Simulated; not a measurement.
`C[SiH2]N[SiH2]F` → `CN[SiH2]F` + `[SiH2]` at 400 K and 1 bar (silylene formation by 1,1-elimination).

Gas-phase electronic energies from the program, PBE0-D4/def2-TZVP geometries. CCSD(T)/CBS is the MP2 limit (def2-TZVPP, def2-QZVPP) plus CCSD(T) − MP2 in def2-TZVPP, frozen cores. This one scheme is used for every species. One conformer a species, not always the lowest.

| species | CCSD(T)/CBS energy (Eh) | H − E (kJ/mol) | S (J/(mol·K)) |
| --- | --- | --- | --- |
| `C[SiH2]N[SiH2]F` | -775.65602 | 277.4 | 420.3 |
| `CN[SiH2]F` | -485.32263 | 225.0 | 346.3 |
| `[SiH2]` | -290.19011 | 44.2 | 218.1 |

H − E and S are ideal-gas, rigid-rotor, harmonic terms from PBE0-D4/def2-TZVP, for one conformer and one mirror image of each species. 1 Eh = 2625.50 kJ/mol, R = 8.31446 J/(mol·K).

Q: By hand: ΔE, ΔH, ΔS and ΔG.

A: ΔE = (-485.32263) + (-290.19011) − (-775.65602) = 0.14328 Eh = 376.2 kJ/mol. Δ(H − E) = 225.0 + 44.2 − 277.4 = -8.2, so ΔH = 368.0 kJ/mol. ΔS = 346.3 + 218.1 − 420.3 = 144.1 J/(mol·K). ΔG = 368.0 − 400 × (144.1)/1000 = 310.4 kJ/mol.

Q: By hand: the equilibrium constant, and the temperature at which ΔG would vanish if ΔH and ΔS stayed fixed.

A: log₁₀ K = −ΔG/(RT ln 10) = -40.5. ΔG = 0 at ΔH/ΔS = 2554 K, far beyond where these terms or the molecules hold.

The number of gas molecules changes by +1, which sets the sign of ΔS. A doubt of 5 kJ/mol in ΔE shifts log₁₀ K by 0.7 here. Other conformers and mirror images would add mixing entropy, several J/(mol·K) or more a flexible species. Modes under 60 cm⁻¹, often nearly free rotors, make the harmonic entropy too high. These are equilibria of isolated gas molecules and say nothing of rates. Largest T1 diagnostic: 0.014 (customary marks: 0.02 for closed shells, 0.045 for open ones).

Wall times of runs on species here (3 to 13 atoms): PBE0-D4/def2-TZVPP single point (3 runs), 0.25 to 3.2 s each on 2 to 4 threads; CCSD(T)/def2-TZVPP single point (3 runs), 0.35 s to 1.7 min each on 2 to 4 threads, plus one NVIDIA H100 GPU for one of the runs; MP2/def2-QZVPP single point (2 runs), 16 to 23 s each on 2 to 4 threads; PBE0-D4/def2-TZVP vibrational analysis (3 runs), 0.9 s to 3.2 min each on 2 to 4 threads. They ran on AMD EPYC 7R13 or Intel Xeon Platinum 8581C (where recorded). Some hosts and some GPUs were shared with other jobs. The program was a development build.
